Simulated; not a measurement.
The seaborgium ion Sg38+ is in [Xe] 4f14. All-electron calculation, Dirac Kohn-Sham, relativistic LDA (MacDonald-Vosko exchange, VWN5 correlation), spin-unpolarised, spherical densities, finite nucleus; Fermi nuclear charge, rms radius of each element as measured or else 0.836 A^(1/3) + 0.57 fm. Program: a radial shooting solver on a logarithmic mesh with Libxc functionals. Sub-shells are occupied by j as written (lower j first in brackets). One electron is removed from 5s1/2, 5p1/2, 4f7/2, 5p3/2 in turn, with full relaxation. Which removal costs least, and what does each cost?

Answer. 5p3/2 1453.7 eV; 5p1/2 1634.2 eV; 5s1/2 1729.5 eV; 4f7/2 1999.3 eV. The 5p3/2 electron leaves first.

Run times: 5 timed runs behind this took 0.17 s of wall time each, on one thread (processor not recorded).
